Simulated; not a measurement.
Results of a calculation; reference values are marked as such.
Correlation energies from several functionals, in hartree. Species: Si2+ [Ne] 3s2; Cu+ [Ar] 3d10; Ac3+ [Rn]; Si3+ [Ne] 3s1; Ra+ [Rn] 7s1. Code: a radial shooting solver on a logarithmic mesh with Libxc functionals. Model: non-relativistic Kohn-Sham, exchange-only B88, spin-polarised, spherical densities, point nucleus. Every spin shell is full or empty, so the densities are truly spherical. Functionals are evaluated on that one density, not self-consistently.

functional,Si2+,Cu+,Ac3+,Si3+,Ra+
PW92,-0.96739,-2.5121,-9.1854,-0.90808,-9.1459
PZ,-0.96516,-2.5076,-9.1967,-0.90504,-9.1567
Wigner,-0.62327,-1.4916,-4.6731,-0.54686,-4.6783
PBE,-0.43240,-1.3238,-5.4244,-0.39998,-5.4031
PBEsol,-0.51303,-1.5166,-6.0642,-0.47397,-6.0431
LYP,-0.49746,-1.3494,-4.7389,-0.45504,-4.7312
P86,-0.49433,-1.5001,-6.0960,-0.45254,-6.0764
AM05,-0.87099,-2.3124,-8.6712,-0.81943,-8.6302
OP (B88),-0.47867,-1.3050,-4.6585,-0.44255,-4.6413
TPSS,-0.43715,-1.3270,-5.4220,-0.40146,-5.3989
revTPSS,-0.44945,-1.3480,-5.4647,-0.41096,-5.4437
r2SCAN,-0.44137,-1.3465,-5.4682,-0.40186,-5.4584
B95,-0.51691,-1.5834,-6.7821,-0.48027,-6.7347
Tao-Mo,-0.39276,-1.2615,-5.3079,-0.36226,-5.2850

Time and hardware: 5 timed runs behind this took 0.17 to 0.47 s of wall time each (median 0.26 s), on one thread (processor not recorded).
